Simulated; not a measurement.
System: cerium atom, Ce (charge 0, triplet).

Parts of the frozen-core correlation energy in def2-SVP (unnamed code hartree). Frozen orbitals: 13; correlated occupied orbitals by spin: 3 and 1; virtual: 62 and 64.

```tsv
term	value
reference (HF)	-473.51947
MP2 opposite-spin	-0.01610
MP2 same-spin	-0.00545
CCSD correlation	-0.03515
(T)	-0.00155
CCSDT minus CCSD(T)	-0.00159
CCSDT(Q) minus CCSD(T)	-0.00173
T1 diagnostic	0.071
largest doubles amplitude	0.137
<S^2> of the reference	2.351
```
